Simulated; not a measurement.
Cost and result up the ladder for SiEt2H2 (C4H12Si) (17 atoms). Total charge 0; singlet. Geometry: r2SCAN-D4/def2-SVP.

Cartesian coordinates in Å:
```
C -1.230 0.434 1.042
C -2.694 0.729 0.703
C 1.632 -0.347 0.055
C 2.552 -0.745 -1.102
Si -0.167 -0.054 -0.442
H -0.762 1.314 1.521
H -1.165 -0.379 1.789
H -3.275 1.003 1.598
H -2.782 1.563 -0.013
H -3.188 -0.144 0.246
H 1.646 -1.123 0.843
H 2.003 0.574 0.541
H 3.590 -0.902 -0.765
H 2.218 -1.680 -1.581
H 2.575 0.030 -1.886
H -0.229 1.028 -1.480
H -0.724 -1.299 -1.069
```

The program on 4 threads of Arm Neoverse V2 on a shared host. Times are rough, and most runs start from the orbitals of an earlier one. CAM-B3LYP-D4/def2-TZVP serves as the yardstick here, not as an exact answer. Differences are given only for rows in sets of like size (and for xTB, whose basis is part of the method), since another set adds its own error. Binding counts from free atoms at the same level (C triplet, Si triplet, H doublet; other spins of the atoms weren't run), without zero-point energy or a counterpoise term.

B3LYP takes the VWN-RPA correlation. Correlated methods freeze 9 core orbitals. The rows differ in basis, and correlated rows in double-zeta sets carry the largest basis error. Another isomer (singlet) lies 1.12 eV lower at PBE0-D4/def2-TZVP; other spin states weren't run for this one.

Correlated methods converge slowly with the basis, most of all in double-zeta sets.

```
                         level  functions  wall time  binding energy per atom (eV)  difference from CAM-B3LYP-D4/def2-TZVP (eV)
                     HF/STO-3G         41     0.15 s                          3.83                                            –
               PBE-D4/def2-SVP        134      1.2 s                          3.92                                            –
              PBE0-D4/def2-SVP        134      1.5 s                          3.90                                            –
                  HF/def2-TZVP        233      1.6 s                          2.96                                        -0.92
                 MP2/def2-TZVP        233      2.4 s                          3.74                                        -0.14
            B3LYP-D4/def2-TZVP        233      2.5 s                          3.86                                        -0.01
PBE-D4/def2-TZVP (with forces)        233      2.6 s                          3.90                                         0.02
        CAM-B3LYP-D4/def2-TZVP        233      3.4 s                          3.88                                         0.00
           r2SCAN-D4/def2-TZVP        233      3.5 s                          3.86                                        -0.01
             PBE0-D4/def2-TZVP        233      3.7 s                          3.87                                        -0.01
              CCSD(T)/def2-SVP        134       13 s                          3.71                                            –
```
